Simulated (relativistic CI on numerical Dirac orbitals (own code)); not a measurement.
## Rf XXII: computed level list

These numbers are calculated, not measured: Dirac-Coulomb-Breit CI, KLI orbitals optimised for each configuration, model QED (radiative potential, 1s self-energy scaled to tabulated hydrogen-like ionisation energies), unscaled Slater integrals (own radial code, finite nucleus).

Configuration list (outside the closed core [Xe] 4f14): 5d¹⁰5f³6s², 5d¹⁰5f⁴6s, 5d¹⁰5f³6s6p, 5d¹⁰5f²6s²6p, 5d¹⁰5f²6s6p², 5d¹⁰5f³6s6d, 5d¹⁰5f²6s²5g, 5d⁹5f⁴6s², 5d¹⁰5f²6s²6d, 5d¹⁰5f6s²6p6d, 5d¹⁰5f⁴6d, 5d¹⁰5f³6s6f, 5d¹⁰5f6s²5g6p, 5d¹⁰5f²6s²7s, 5d¹⁰5f²6s²6f, 5d¹⁰5f³6s7s, 5d¹⁰5f²6s²7p, 5d¹⁰5f6s²6p6g, 5d¹⁰5f6s²6d6f, 5d¹⁰5f²6s²8s, 5d¹⁰5f²6s²7f, 5d¹⁰5f²6s²9s, 5d¹⁰5f6s²6p², 5d¹⁰5f6s6p³, 5d¹⁰6s²6p³, 5d¹⁰5f6s6p²6d, 5d¹⁰6s²5g6p², 5d¹⁰5f6s²6d², 5d¹⁰5f6s6p6d², 5d¹⁰6s²6p6d², 5d¹⁰5f6s6d³, 5d¹⁰6s²5g6d². Double excitations out of closed p, d and f shells are left out; levels of such configurations are missing from the list, as are those of other unlisted configurations, and high levels can miss mixing partners.

The lowest level is 5d¹⁰5f³6s² ⁴I°9/2, with 70 % of that term; Hund's rules for 5d¹⁰5f³6s² give ⁴I° with J = 9/2, in agreement.

```csv
No.,Configuration,Term,J,E (cm⁻¹),%,Next component (%)
1,5d¹⁰5f³6s²,⁴I°,9/2,0.0,70,25 ²H°
2,5d¹⁰5f³6s²,⁴F°,3/2,22697.2,42,37 ²D°
3,5d¹⁰5f³6s²,⁴I°,11/2,29023.2,91,9 ²H°
4,5d¹⁰5f³6s²,⁴G°,5/2,37121.3,49,24 ²F°
5,5d¹⁰5f³6s²,²G°,9/2,43107.0,35,23 ²H°
6,5d¹⁰5f³6s²,⁴I°,13/2,47076.2,65,30 ²K°
7,5d¹⁰5f³6s²,⁴S°,3/2,49857.4,44,27 ⁴F°
8,5d¹⁰5f³6s²,⁴F°,5/2,50469.9,62,22 ⁴G°
9,5d¹⁰5f³6s²,²G°,7/2,52176.9,51,31 ⁴F°
10,5d¹⁰5f³6s²,²K°,15/2,59789.0,42,37 ⁴I°
11,5d¹⁰5f³6s²,⁴G°,7/2,61059.9,64,25 ⁴F°
12,5d¹⁰5f³6s²,²H°,11/2,69542.9,43,31 ²I°
13,5d¹⁰5f³6s²,⁴D°,1/2,70130.2,53,47 ²P°
14,5d¹⁰5f³6s²,⁴D°,3/2,70318.0,42,32 ²D°
15,5d¹⁰5f³6s²,⁴D°,5/2,70863.6,39,37 ²D°
16,5d¹⁰5f³6s²,²K°,13/2,72331.1,59,35 ⁴I°
17,5d¹⁰5f³6s²,⁴F°,9/2,73064.8,40,24 ²H°
18,5d¹⁰5f³6s²,⁴G°,9/2,82682.7,47,35 ²H°
19,5d¹⁰5f³6s²,²G°,7/2,84431.9,45,42 ⁴F°
20,5d¹⁰5f³6s²,²L°,15/2,84967.0,53,46 ⁴I°
21,5d¹⁰5f³6s²,²H°,11/2,87281.2,72,18 ²I°
22,5d¹⁰5f³6s²,²D°,3/2,88197.0,34,29 ⁴S°
23,5d¹⁰5f³6s²,²D°,5/2,95177.5,72,16 ⁴F°
24,5d¹⁰5f³6s²,²H°,9/2,100046.5,58,16 ⁴F°
25,5d¹⁰5f³6s²,²P°,1/2,100937.0,52,47 ⁴D°
26,5d¹⁰5f³6s²,⁴G°,11/2,100938.3,50,31 ²I°
27,5d¹⁰5f³6s²,⁴D°,7/2,102345.1,82,11 ²F°
28,5d¹⁰5f³6s²,²I°,13/2,105454.2,89,10 ²K°
29,5d¹⁰5f³6s²,²D°,3/2,108373.7,46,34 ⁴D°
30,5d¹⁰5f³6s²,²L°,17/2,109851.6,100,
```

Energies count from the lowest computed level; ° marks odd parity.

The mean weight of the leading LS term, summed over parents, in these 30 levels is 56 %, and that of the leading jj configuration (from the same eigenvectors) 85 %, so jj coupling describes them better and the LS labels are nominal.

At this charge transitions that keep the count of f electrons are usually good to a few per cent. Terms inside the open d or f shell come out 10 to 20 % too wide with unscaled integrals. Levels that differ in their count of f electrons can be misplaced by several ten thousand cm⁻¹, since the correlation energy of f electrons is missing or only estimated; rates across such gaps can be off by orders of magnitude.

LS names give the leading component of a level, which can be under half, so a name can repeat, a term be missing and a line seem to break the LS rules.

Cost: the run behind this took 11 s (wall time) on one thread of Arm Neoverse V1. The host was shared with other jobs.
